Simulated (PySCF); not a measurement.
Radial density of Bh⁸²⁺ (bohrium, charge +82)

UHF, [Ar] 3d7, high-spin 4F determinant. Calculation: PySCF 2.14, in an even-tempered Gaussian basis (16 s from 30 bohr⁻², ratio 2.5; 13 p from 39 bohr⁻², ratio 2.5; 7 d from 39 bohr⁻², ratio 2.5; 4 f from 150 bohr⁻², ratio 2.7; 3 g from 220 bohr⁻², ratio 2.7); scalar relativity by spin-free X2C-1e.

```tsv
r (bohr)	4πr²ρ (e/bohr)	4πr²(ρα − ρβ)
0.0155	139.8	0.1799
0.0261	197.5	1.6394
0.0439	180.6	9.5441
0.0739	136.0	26.7665
0.124	130.2	22.3481
0.209	14.46	2.4766
0.352	0.08403	0.0167
```

Densities and radii are taken from the X2C orbitals without a picture-change correction, which distorts them close to the nucleus.

Spin-orbit coupling is strong in this species (close to jj coupling), so the high-spin LS determinant is a model state, not a physical level.
